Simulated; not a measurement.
Ideal-gas functions of `[F][Ti]([F])([F])[O][SiH3]` at 400 K and 1 bar, from a frequency run at PBE0-D4/def2-TZVP.

Molar mass 151.97 g/mol, point group C3v (symmetry number 3), electronic degeneracy 1, moments of inertia 161.263, 452.802, 452.831 u Å². Harmonic wavenumbers (cm⁻¹, unscaled): 16, 42, 42, 194, 194, 203, 236, 236, 494, 714, 714, 735, 794, 794, 950, 950, 957, 1076, 2243, 2250, 2251.

Use S(trans) = R[1.5 ln M + 2.5 ln T − 1.1517]; rotational temperatures θ = 24.2544 K / I; S(rot) = R[ln(√π/σ · √(T³/θAθBθC)) + 1.5]; for each mode x = 1.438777 ν̃/T, S = R[x/(eˣ − 1) − ln(1 − e⁻ˣ)] and H = RT x/(eˣ − 1); 1 cm⁻¹ = 0.0119627 kJ/mol; R = 8.31446 J/(mol·K).

**Question.** By hand: the entropy, in J/(mol·K).

**Answer.** Translation 177.6. Rotation: θ = 0.1504, 0.0536, 0.0536 K, giving 115.0. Vibration, mode by mode: 32.05, 24.04, 24.04, 11.47, 11.47, 11.11, 9.92, 9.92, 4.55, 2.44, 2.44, 2.30, 1.94, 1.94, 1.24, 1.24, 1.22, 0.86, 0.02, 0.02, 0.02, in all 154.3. Electronic 0.0. Sum 446.9 J/(mol·K).

**Question.** By hand: H − E and G − E in kJ/mol, counted from the electronic energy.

**Answer.** Zero-point energy ½ × 16085 × 0.0119627 = 96.2; thermal vibration 26.4; translation, rotation and pV give 4 RT = 13.3. H − E = 135.9 kJ/mol, and G − E = 135.9 − 400 × 446.9/1000 = -42.9 kJ/mol.

Vibration gives 35 % of the entropy, 80.1 J/(mol·K) of it from the modes under 150 cm⁻¹: soft modes count most, and the harmonic formula is weakest for them. The sum counts one conformer and one mirror image; others add a mixing term.

Wall-clock times of runs on this molecule (9 atoms): PBE0-D4/def2-TZVP relaxation, 69 s; PBE0-D4/def2-TZVP vibrational analysis, 3.3 min. They ran on 4 threads of Arm Neoverse V2. The hosts were shared, so the times are rough. The program was a development build.
